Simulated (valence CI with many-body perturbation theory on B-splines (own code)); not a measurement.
**Questions on Rg⁹⁸⁺**

Method: relativistic CI+MBPT: three valence electrons over a frozen Dirac-Fock core [Ne], a basis of 11 s, 11 p, 10 d, 8 f, 5 g, 2 h functions for each j, with the one-electron correlation potential Σ1, the two-electron term Σ2, the three-electron term Σ3, Breit, model QED; selected CI, second order for the rest, scaled by the run's own slope (own B-spline code, finite nucleus).

The last digits are not significant, and no measured levels were compared; by estimate large intervals hold to a few tenths of a per cent, small ones and those within an open d or f shell to about a per cent. The start configuration was taken from a lighter ion of the sequence.

Levels are named by their leading jj configuration (3d3/2^4 stands for four electrons in 3d with j = 3/2), which in mixed levels can hold well under half, so a name can repeat and another be missing.

Rates and lifetimes use the calculated energies. Strong lines usually hold to 10 to 20 %, long lifetimes can be off by a factor of two.

What is the ground level?

(3s^2 3p1/2) J=1/2, composition 100 % 3s²3p ²P°, g = 0.614.

Where does the other parity begin?

At (3s 3p1/2^2) J=1/2, 2625.5 × 10³ cm⁻¹.

What is the ionisation energy?

19112 eV.

Among levels below 91232 × 10³ cm⁻¹, which E1 lines absorb most strongly from the ground level?

to (3s^2 3d3/2) J=3/2 at 0.3777 nm, f = 1.11; to (3s 3p1/2 3p3/2) J=1/2 at 0.3843 nm, f = 0.393; to (3s 3p1/2 4p1/2) J=3/2 at 0.1339 nm, f = 0.188.

How well does LS coupling describe the low levels?

Among the lowest 20 levels the leading LS term, summed over configurations, holds 60 % on average. For single configurations the figures are 56 % in LS and 92 % in jj coupling. Terms mix most in the J = 5/2 level at 35818 × 10³ cm⁻¹, where the leading one holds 38 %.

Time and hardware: the run behind this took 76 s (wall time) on one thread of Arm Neoverse V1. The host was shared with other jobs.
